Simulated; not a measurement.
Consider the ligand exchange at the Al–C bond: `C#CO[CH2][AlH][CH3]` + HI → `[CH3][AlH][I]` + `C#COC`.

Computed with an electronic-structure code on PBE0-D4/def2-TZVP structures; ΔE is electronic, products minus reactants. CCSD(T)/CBS adds triple-zeta CCSD(T) − MP2 to the extrapolated MP2 energy (def2 sets, frozen cores). This one scheme is used for every species. Functionals use def2-TZVPP. Elements past krypton have def2 core potentials. For I outer-core shells are correlated without core-valence functions, which leaves a few kJ/mol of doubt a bond. Each species was taken in one conformer, which may not be the lowest.

```
        level  ΔE (kcal/mol)
          PBE          -33.8
HF/def2-QZVPP          -44.3
```

(1) What does CCSD(T)/CBS give? (An estimate is asked.)

Largest T1 diagnostic among the species: 0.013.

Results:

(1) The program gave: -35.8 kcal/mol. The listed levels differ from it by 2.0, -8.5 kcal/mol.

In def2-TZVPP, CCSD(T) changes the Hartree–Fock value by +10.2 kcal/mol (the triples alone add +1.7 kcal/mol) and MP2 changes it by +8.2 kcal/mol. From PBE to PBE0 (25 % exact exchange), in def2-TZVPP and without D4, ΔE moves by −1.8 kcal/mol.

CCSD(T)/CBS has its own doubt, a few kJ/mol and more with outer-core shells, so smaller differences from it don't rank the levels.

Wall times of runs on species here (2 to 13 atoms): PBE0-D4/def2-TZVPP single point (4 runs), 0.35 to 4.7 s each; CCSD(T)/def2-TZVPP single point (4 runs), 0.8 s to 17 min each. They ran on 2 to 4 threads of Arm Neoverse V1 (where recorded). Some hosts were shared, and the program was a development build.
